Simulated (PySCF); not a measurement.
**TcCl(CO)5, C5ClO5Tc: shieldings with and without spin–orbit coupling**

Geometry (Å), atoms numbered from 1 in this order:
```xyz
12

Tc    0.009   -0.007    0.086
Cl    0.002   -0.005    2.547
C     0.016   -0.008   -1.837
O     0.019   -0.008   -2.983
C     2.003    0.009    0.227
O     3.132    0.018    0.346
C    -1.985   -0.023    0.212
O    -3.114   -0.033    0.324
C    -0.008    1.987    0.219
O    -0.017    3.116    0.336
C     0.025   -2.000    0.226
O     0.032   -3.128    0.349
```

Calculated values (PySCF integrals, density fitting): GIAO shieldings, PBE0/pcSseg-1 (x2c-TZVPall-2c with s functions decontracted on Tc), no solvent, Gaussian nuclear model, structure from PBE0-D3(BJ)/def2-SVP.

Equivalent atoms are averaged.

Isotropic shieldings, spin-free X2C:
```tsv
atoms	σ (ppm)
Tc1	305
O4	-78.5
O6/O8/O10/O12	-90.9
C3	-29.8
C5/C7/C9/C11	-28.5
```

Q: Give the shieldings of the two-component calculation and the changes.

A: 
| atoms | place against the nearest atom past Zn | spin change | σ, full (ppm) |
| --- | --- | --- | --- |
| Tc1 | itself | +492 | 797 |
| O4 | 2 bonds away | +0.8 | -77.7 |
| O6/O8/O10/O12 | 2 bonds away | +1.2 | -89.7 |
| C3 | bonded | +9.5 | -20.3 |
| C5/C7/C9/C11 | bonded | +8.0 | -20.5 |

Spin change: spin–orbit X2C less spin-free X2C; at a heavy nucleus it also holds the spin-dependent field terms, which shield all compounds of the element alike (a few ppm at F already). Among H and C the largest spin change is at C3 (bonded): shielded by 9.5 ppm, so its chemical shift falls against a spin-free estimate.

Q: How much does spin–orbit coupling lower the total energy, and what happens to the HOMO–LUMO gap?

A: With screened-nuclear spin–orbit coupling the energy falls by 8.4 eV, nearly all of it in the cores of the heavy atoms; the gap goes from 4.93 to 4.88 eV.

Run times: of two timed runs behind this (inputs of 12 atoms), the shorter needed 2.4 min of wall time and the longer 7.7 min, on one thread of Intel Xeon Platinum 8488C. The hosts were shared, so the times are rough.
